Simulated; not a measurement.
Values are calculated unless marked as measured or tabulated.
Co III, configuration [Ar] 3d7.

Level of theory: scalar-relativistic Kohn-Sham, LDA (Slater exchange, Perdew-Wang correlation), spin-polarised, spherical densities, finite nucleus; open shells are filled with parallel spins first; Fermi nuclear charge, rms radius 3.7875 fm (a radial shooting solver on a logarithmic mesh with Libxc functionals).

Energy parts (hartree):
total: -1389.88248
kinetic: 1407.22446
electron-nucleus: -3314.81213
Hartree: 574.27898
exchange-correlation: -56.57380

Orbitals (lengths in bohr, moments of r in powers of bohr):
| orbital | occ. | eigenvalue (hartree) | <r^4> |
|---|---|---|---|
| 1s up | 1 | -279.1371 | 0.00004665 |
| 1s down | 1 | -279.1366 | 0.00004665 |
| 2s up | 1 | -33.67717 | 0.01046 |
| 2s down | 1 | -33.61657 | 0.01041 |
| 2p up | 3 | -28.98153 | 0.007903 |
| 2p down | 3 | -28.93483 | 0.007854 |
| 3s up | 1 | -4.49609 | 0.7841 |
| 3s down | 1 | -4.37728 | 0.7970 |
| 3p up | 3 | -3.15944 | 1.087 |
| 3p down | 3 | -3.04368 | 1.119 |
| 3d up | 5 | -1.04995 | 4.304 |
| 3d down | 2 | -0.94476 | 5.220 |

The highest occupied level is 3d down at -25.708 eV. The spin density at the nucleus is -0.827 e/bohr^3 (1s -0.069, 2s -1.646, 3s 0.889). The electron density at the nucleus is 1.727e+04 e/bohr^3 (large components only). The density falls to 0.001 e/bohr^3 at r = 3.00 bohr. Spin moment in Bohr magnetons: 3.

Time and hardware: the run behind this needed 0.28 s of wall time on one thread (processor not recorded).
